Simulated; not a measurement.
Reactions of `[SiH3]NBS`.

Calculated with an electronic-structure code (gas phase, PBE0-D4/def2-TZVP geometries, no zero-point term in ΔE). CBS: MP2 limit from def2 TZ/QZ plus the TZ coupled-cluster correction, frozen cores. This one scheme is used for every species. Each species was taken in one conformer, which may not be the lowest.

(1) Order these by ΔE at CCSD(T)/CBS, lowest first. (An estimate is asked.)
A. `[SiH3]NBS` + `CC(F)F` → `FBN[SiH3]` + `CC(F)S`
B. `[SiH3]NBS` + `C=NC=N` → `C=N/C=N/[SiH3]` + `NBS`
C. `[SiH3]NBS` + `N[SiH2][SiH3]` → `[SiH3][SiH2]BS` + `NN[SiH3]`
D. `[SiH3]NBS` + `CCCN` → `CCBS` + `NCN[SiH3]`
E. `[SiH3]NBS` + BH₃ → `BN[SiH3]` + `BS`
F. `[SiH3]NBS` + `O[SiH](F)O[SiH2]F` → `F[SiH2]OBS` + `O[SiH](F)N[SiH3]`
G. `[SiH3]NBS` + `N=C=C(O)F` → `OC(F)=C=N[SiH3]` + `NBS`
H. `[SiH3]NBS` + `[CH3][Al]([Cl])[SiH](O)F` → `[CH3][Al]([Cl])[BH]S` + `O[SiH](F)N[SiH3]`

Largest T1 diagnostic: 0.016, for `[SiH3][SiH2]BS`.

## Answers

(1) A (-15.5 kcal/mol), E (-8.3 kcal/mol), G (-1.2 kcal/mol), B (+1.4 kcal/mol), H (+6.1 kcal/mol), F (+12.1 kcal/mol), D (+32.6 kcal/mol), C (+80.4 kcal/mol).

Wall times of runs on species here (4 to 13 atoms): PBE0-D4/def2-TZVP relaxation (23 runs), 2 s to 3 min each; PBE0-D4/def2-TZVP vibrational analysis (15 runs), 3.5 s to 4.3 min each. They ran on 2 to 4 threads of various AMD EPYC, Arm Neoverse and Intel Xeon processors (where recorded). Some hosts were shared, and the program was a development build.
